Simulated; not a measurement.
Reactions of CH5NOSSi, SMILES `NC(=S)[SiH2]O`.

Program: an electronic-structure code. Geometries: PBE0-D4/def2-TZVP. ΔE: electronic, gas phase. CBS: MP2 limit from def2 TZ/QZ plus the TZ coupled-cluster correction, frozen cores. This one scheme is used for every species, atoms too. Functionals use def2-TZVPP. No spin–orbit coupling; open shells (•) take unrestricted orbitals. Spin–orbit coupling would lower the free atoms: a little for C, O, S, Si. One conformer a species, not always the lowest.

```
                                         reaction  B2PLYP (eV)  PBE-D4 (eV)
`NC(=S)[SiH2]O` + CH₃NH₂ → `CNC(N)=S` + `O[SiH3]`        -0.03        -0.01
      `NC(=S)[SiH2]O` + H₂ → `NC([SiH3])=S` + H₂O         0.86         0.80
 `NC(=S)[SiH2]O` → C• + 5 H• + N• + O• + S• + Si•        37.17        38.59
        `NC(=S)[SiH2]O` + H₂ → `O[SiH2]C=S` + NH₃         0.11         0.29
    `NC(=S)[SiH2]O` + CH₄ → `CC(=S)[SiH2]O` + NH₃         0.62         0.66
    `NC(=S)[SiH2]O` + NH₃ → `NC(N)=S` + `O[SiH3]`         0.15         0.20
           `NC(=S)[SiH2]O` → `NC(O)=S` + `[SiH2]`         3.48         3.44
```

**Question.** Give the CCSD(T)/CBS values in the same order. (Best estimate.)

**Answer.** The program gave: 0.02, 0.84, 37.63, 0.03, 0.48, 0.23, 3.58 eV.

Largest T1 diagnostic: 0.018, for `NC([SiH3])=S`.

Wall-clock times of runs on species here (2 to 11 atoms): PBE-D4/def2-TZVPP single point (14 runs), 0.1 to 3.8 s each; CCSD(T)/def2-TZVPP single point (14 runs), 0.1 s to 2.8 min each. They ran on 2 to 4 threads of various AMD EPYC, Arm Neoverse and Intel Xeon processors (where recorded). Some hosts were shared, so the times are rough. The program was a development build.
